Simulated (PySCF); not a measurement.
Computed properties of C₂H₉BSi, SMILES CB(C)[SiH3]

B(Me)2(SiH3) (C₂H₉BSi), SMILES CB(C)[SiH3]. The structure is a stationary point at PBE0-D3(BJ)/def2-SVP. The structure was generated by enumeration, and PubChem lists no compound with its InChIKey, so it may never have been made. The values are those of a single conformer. All values are computed for the isolated molecule unless a solvent is named; none is compared with measurement here.

**Structure.** All 33 harmonic modes at PBE0-D3(BJ)/def2-SVP (PySCF) are real, so it is a minimum. With heavy atoms numbered as in [B:1]([CH3:2])([CH3:6])[SiH3:10], the shortest bond between them is B1–C6 at 1.565 Å and the longest B1–Si10 at 2.037 Å.

**Vibrations.** The strongest infrared lines (harmonic, unscaled, degenerate partners summed) lie at 882 cm⁻¹ (195 km/mol, H 90 %, Si 9 %), 2207 cm⁻¹ (121 km/mol, H 96 %), 1314 cm⁻¹ (110 km/mol, H 56 %, C 30 %, B 13 %). The softest mode is at 29 cm⁻¹ and the zero-point energy is 63.1 kcal/mol.

**Electronic structure.** ωB97X/def2-TZVP (PySCF) places the frontier levels at -9.95 and 0.91 eV, a gap of 10.86 eV, and gives a dipole moment of 1.38 D and a mean polarisability of 68.2 bohr³. PBE/def2-TZVP (PySCF) at the same geometry gives -6.41 and -2.29 eV, so its gap is 6.74 eV narrower. An orbital gap is neither the optical nor the fundamental gap.

**Excitations.** TDA-CAM-B3LYP/def2-SVPD (PySCF) has S1 at 4.82 eV (257 nm, f = 0.008, weak); the most intense of the 10 singlets computed lies at 8.62 eV (f = 0.50). T1 (TDA) is at 3.98 eV, 0.84 eV under S1. TDA-PBE/def2-SVPD (PySCF) puts S1 at 4.47 eV. No vertical singlet excitation falls in the visible range (under 3.1 eV).

**NMR.** GIAO shifts at KT2/pcSseg-1 (PySCF) (non-relativistic, atoms alike by connectivity averaged): ¹³C at 26.9 ppm against TMS; ¹H from 1.7 to 3.8 ppm against TMS; ²⁹Si at -106.4 ppm against TMS; ¹¹B at 89.8 ppm against BF3.
